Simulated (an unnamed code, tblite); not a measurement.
Series Nb(S)X3: vertical triplet (eV) at several levels, gas phase, relaxed structures; the unnamed code, xTB through tblite. Core potentials for Nb in the def2 sets, no spin–orbit coupling. xTB has no spin-polarisation term. Names give formal oxidation states. The structures are stationary points that may keep the symmetry of their start.

```
               species    state          geometry  GFN1-xTB  GFN2-xTB  PBE-D4/def2-TZVP  r2SCAN-D4/def2-TZVP  PBE0-D4/def2-TZVP
                NbSCl3  singlet   PBE-D4/def2-SVP      2.19      2.51              3.05                 2.95               2.76
                 NbSF3  singlet   PBE-D4/def2-SVP      2.41      2.87              3.52                 3.38               3.12
    NbS(OH)3 (NbSO3H3)  singlet  PBE0-D4/def2-SVP      2.84      3.43              3.93                 3.85               3.63
NbS(OEt)3 (C6H15NbO3S)  singlet   PBE-D4/def2-SVP      2.63      3.36              3.74                 3.68               3.47
```

Task: Estimate the rows for NbS(OMe)3 (C3H9NbO3S) (singlet, PBE-D4/def2-SVP geometry); NbS(OiPr)3 (C9H21NbO3S) (singlet, PBE-D4/def2-SVP geometry).

Result: 
```
                species    state         geometry  GFN1-xTB  GFN2-xTB  PBE-D4/def2-TZVP  r2SCAN-D4/def2-TZVP  PBE0-D4/def2-TZVP
  NbS(OMe)3 (C3H9NbO3S)  singlet  PBE-D4/def2-SVP      2.70      3.36              3.78                 3.70               3.48
NbS(OiPr)3 (C9H21NbO3S)  singlet  PBE-D4/def2-SVP      2.59      3.36              3.71                 3.66               3.46
```

Over the 6 species that have every level, the mean is 2.56 at GFN1-xTB, 3.15 at GFN2-xTB, 3.62 at PBE-D4/def2-TZVP, 3.54 at r2SCAN-D4/def2-TZVP, 3.32 at PBE0-D4/def2-TZVP.

Time and hardware: 107 timed runs behind this (inputs of 5 to 35 atoms), on 1 to 4 threads of various AMD EPYC and Arm Neoverse processors, plus one NVIDIA H100 GPU for 29 of the runs. For example: PBE-D4/def2-SVP relaxation in the unnamed code (5 runs), 8 to 44 s each on 2 threads, plus one NVIDIA H100 GPU for 3 of the runs. The hosts and some GPUs were shared with other jobs. The unnamed code was a development build.
